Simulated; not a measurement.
Compare A (`C[CH]1[O][AlH]1`) with its isomer B (`C=C[O][AlH2]`).

Calculated with an electronic-structure code (gas phase, PBE0-D4/def2-TZVP geometries, no zero-point term in ΔE). CBS: MP2 limit from def2 TZ/QZ plus the TZ coupled-cluster correction, frozen cores. Functionals use def2-TZVPP. One conformer a species, not always the lowest.

Question: Which isomer does CCSD(T)/CBS put lower? Give the gap. (Best estimate.)

Answer: Computed: B, by 99.0 kJ/mol.

Question: Give E(B) − E(A) in kJ/mol with LDA (SPW92), B2PLYP, BLYP-D4, CCSD/def2-TZVPP, PBE-D4, CCSD(T)/def2-TZVPP, CCSD(T)/def2-SVP. (Estimate.)

Answer: the program gave: LDA (SPW92) -75.0, B2PLYP -105.8, BLYP-D4 -106.4, CCSD/def2-TZVPP -107.7, PBE-D4 -83.8, CCSD(T)/def2-TZVPP -102.2, CCSD(T)/def2-SVP -113.6. None reverses the order clearly.

Question: Does the order hold for the free energy at 298.15 K (harmonic terms from PBE0-D4)? (An estimate is asked.)

Answer: Computed: Yes: G(B) − G(A) = -113.4 kJ/mol, for one conformer each.

Largest T1 diagnostic: 0.016.

From r2SCAN to r2SCAN0 (25 % exact exchange), in def2-TZVPP and without D4, E(B) − E(A) moves by −5.0 kJ/mol. In def2-TZVPP, CCSD(T) changes the Hartree–Fock value by +48.3 kJ/mol (the triples alone add +5.5 kJ/mol) and MP2 changes it by +56.6 kJ/mol.

Wall times of runs on species here (9 atoms): BLYP-D4/def2-TZVPP single point (2 runs), 2 to 2.3 s each; CCSD(T)/def2-SVP single point (2 runs), 2.2 to 3.1 s each; PBE0-D4/def2-TZVP relaxation (2 runs), 19 to 37 s each; PBE0-D4/def2-TZVP vibrational analysis (2 runs), 1.8 to 2.1 min each. They ran on 2 threads of Arm Neoverse V1 or Arm Neoverse V2. The hosts were shared, and the program was a development build.
